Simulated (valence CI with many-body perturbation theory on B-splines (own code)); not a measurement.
**Valence orbitals of Ds4+**

Method: valence CI with perturbative core correlation (CI+MBPT): six valence electrons over a frozen Dirac-Fock core [Rn] 5f14, a basis of 7 s, 7 p, 8 d, 6 f, 4 g, 1 h functions for each j, with the one-electron correlation potential Σ1, the two-electron term Σ2, the three-electron term Σ3, Breit, model QED; selected CI, second order for the rest, scaled by the run's own slope (own B-spline code, finite nucleus).

No measured levels were compared; by estimate terms of the open shell hold to 2 to 4 % of their energy, and close levels can change places; different configurations can be misplaced against each other by 1,000 to 8,000 cm⁻¹. Among the levels kept, up to 1700 cm⁻¹ of a level comes from second order outside the variational space, and about a tenth of that is noise between levels of different J, which matters for small intervals. Only levels of the ground parity were solved; by the run's estimate the other parity begins above the list, which can be wrong where configurations are misplaced. The start configuration was taken from a lighter ion of the sequence.

These are the spectroscopic orbitals of the CI (the correlating ones are not listed), shaped by the core and the other valence electrons. h is the expectation value of the core's Dirac-Fock operator, without the valence repulsion; Σ1 is computed up to l = 3 at one energy for each symmetry, that of its lowest orbital but kept below the first core excitation, so for empty shells it is not the orbital's own correlation shift; Breit and QED include the response of the core.

| Orbital | h (hartree) | Σ1 (cm⁻¹) | Breit (cm⁻¹) | QED (cm⁻¹) | ⟨r⟩ (bohr) |
| --- | --- | --- | --- | --- | --- |
| 7s1/2 | -3.9904 | -10745 | 480 | 502 | 2.216 |
| 8s1/2 | -2.2054 | -2404 | 144 | 145 | 4.281 |
| 9s1/2 | -1.4259 | -1062 | 70.0 | 71.1 | 6.835 |
| 7p1/2 | -3.4783 | -8968 | 621 | 57.0 | 2.506 |
| 8p1/2 | -1.9737 | -2283 | 203 | 18.7 | 4.749 |
| 9p1/2 | -1.3024 | -1073 | 101 | 9.8 | 7.454 |
| 7p3/2 | -3.0428 | -4814 | 154 | 47.8 | 2.928 |
| 8p3/2 | -1.7877 | -1465 | 58.0 | 18.0 | 5.282 |
| 9p3/2 | -1.2058 | -738 | 40.8 | 9.9 | 8.058 |
| 6d3/2 | -4.607 | -14361 | 350 | -183 | 1.611 |
| 7d3/2 | -2.3124 | -2154 | 83.3 | -25.4 | 3.836 |
| 8d3/2 | -1.4601 | -917 | 40.8 | -11.3 | 6.481 |
| 6d5/2 | -4.4519 | -11822 | 57.8 | -113 | 1.691 |
| 7d5/2 | -2.2552 | -1963 | 28.8 | -15.0 | 3.948 |
| 8d5/2 | -1.4319 | -856 | 16.7 | -6.6 | 6.620 |
| 6f5/2 | -2.4898 | -4562 | -26.2 | -20.0 | 3.247 |
| 7f5/2 | -1.5406 | -1957 | -13.6 | -11.0 | 5.968 |
| 6f7/2 | -2.4781 | -4175 | -46.6 | -16.7 | 3.264 |
| 7f7/2 | -1.532 | -1758 | -24.7 | -9.0 | 5.999 |
| 5g7/2 | -1.5341 |  | -1.6 | -0.4 | 5.363 |
| 5g9/2 | -1.5358 |  | -1.6 | -0.3 | 5.356 |

Among the shells of the start configuration 6d5 7s1, Σ1 is largest in size for 6d3/2, where it is 1.4 % of h.

Lowest root of each symmetry, sizes in configuration state functions:

| J | Parity | Roots | Reference | Variational | Second order | Change by selected CI (cm⁻¹) | Change by second order (cm⁻¹) |
| --- | --- | --- | --- | --- | --- | --- | --- |
| 0 | even | 5 | 14 | 73938 | 5350717 | -18033 | -205 |
| 1 | even | 4 | 19 | 58748 | 15820842 | -16379 | -474 |
| 2 | even | 7 | 33 | 56727 | 27799688 | -17462 | -691 |
| 3 | even | 8 | 29 | 54997 | 31047421 | -13825 | -967 |
| 4 | even | 6 | 26 | 53149 | 34876534 | -16872 | -757 |
| 5 | even | 3 | 12 | 52606 | 33672450 | -17937 | -897 |
| 6 | even | 3 | 8 | 52953 | 32415891 | -18577 | -632 |

Timing: the run behind this needed 45 min of wall time on one thread of Intel Xeon at 2.3 GHz. The host was shared, so the time is rough.
